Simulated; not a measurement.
```yaml
crystal:
  periodic: [false, false, false]
  atoms:
    - {symbol: Ag, position_ang: [1.046812, -0.410475, -0.040894]}
    - {symbol: Ag, position_ang: [1.691506, 2.304124, -0.060833]}
    - {symbol: Ag, position_ang: [-0.880112, 1.607626, 0.013556]}
    - {symbol: Ge, position_ang: [-1.534349, -0.785641, 0.074971]}
    - {symbol: Ge, position_ang: [-0.323856, -2.715634, 0.013201]}
basis:
  gaussian: {orbitals: STO-3G, final_grid: {core_spheres: 1, valence_spheres: 1, degree: 3}}
total_charge: -1
hamiltonian: {xc: {name: PBE}}
scf: {omitted_lower_state_checks: [starts]}
output: {forces: true}
```

```sh
$ dft run in.yaml --threads 4 --pin off --events-out ev --progress --plain --max-ram 4787MiB
```

Output, abridged:

```
Functional definition: PBE
1362 factors; integrals over basis functions are off by at most 1.2e-3 eV
mean field evaluation 1: about -529786.6920 eV, gradient 8.0e2 eV
mean field evaluation 2: about -530583.4699 eV, gradient 2.6e2 eV
mean field evaluation 4: about -529697.9037 eV, gradient 5.0e2 eV
mean field evaluation 8: about -531680.1948 eV, gradient 2.5e2 eV
mean field evaluation 16: about -532130.8390 eV, gradient 3.1e1 eV
mean field evaluation 32: about -532145.9862 eV, gradient 1.7e0 eV
mean field -532146.01529348 eV, -19556.0053605112 hartree, gradient 2.9e-6 eV, S^2 0.000000; 0 other end points of the search recorded, 0 dependent functions left out
reference -532146.01538425 eV, -19556.0053638469 hartree; 103, 103 occupied and 14, 14 virtual orbitals, 1362 factors
Total energy: -532146.01538425 eV, -19556.0053638469 hartree
Atom 0 at     1.046812    -0.410475    -0.040894 Å, force    -8.179954    -0.032258    -0.131820 eV/Å
Atom 1 at     1.691506     2.304124    -0.060833 Å, force    -8.134670    -0.968724     0.175716 eV/Å
Atom 2 at    -0.880112     1.607626     0.013556 Å, force    12.239817    -9.562038     0.408309 eV/Å
Atom 3 at    -1.534349    -0.785641     0.074971 Å, force     2.808697     3.862956    -1.054309 eV/Å
Atom 4 at    -0.323856    -2.715634     0.013201 Å, force     1.266111     6.700064     0.602103 eV/Å
Dipole moment:     0.075706    -0.461855    -0.002288 e Å
Checks for a lower state left out: starts
```

Task: Something in this input is off. What?

Result: The integration grid is far too coarse. The calculation finished and met its thresholds. The result belongs to that input, not to the species as meant. The highest occupied level of an anion often lies above zero with these methods, and sets without diffuse functions describe the outer electron poorly. The restricted singlet is unstable towards broken spin symmetry in Hartree–Fock (as tested in another run); at RKS PBE/STO-3G this wasn't settled.

Timing: the run behind this (5 atoms in its input) took 4 s (wall time) on 4 threads of Arm Neoverse V1. The host was shared, and the program was a development build.
